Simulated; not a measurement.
Task: Charge is removed step by step from the 6p (averaged over the sub-levels emptied) level of neutral copernicium, starting from [Rn] 5f14 6d10 7s2. Level of theory: Dirac Kohn-Sham, PBE, spin-unpolarised, spherical densities, finite nucleus; Fermi nuclear charge, rms radius 6.07 fm (estimated from 0.836 A^(1/3) + 0.57 fm) (a radial shooting solver on a logarithmic mesh with Libxc functionals). At the starting occupation the eigenvalue is -67.071 eV. Estimate the energy to remove one whole electron from this level, the eigenvalue at the end, and how far E(n) bends from a straight line.

Result: Delta-SCF 73.360 eV; final eigenvalue -79.928 eV; the deviation from the straight line is -1.609 eV at 0.5 electron removed, the largest on the grid computed. Slater's transition state (half an electron removed) gives 73.291 eV. Integrating minus the eigenvalue over the occupation (Janak's theorem) gives 73.360 eV. The mean slope of the eigenvalue, de/dn, is 12.9 eV per electron.

Time and hardware: 9 timed runs behind this took 0.21 to 0.24 s of wall time each (median 0.22 s), on one thread (processor not recorded).
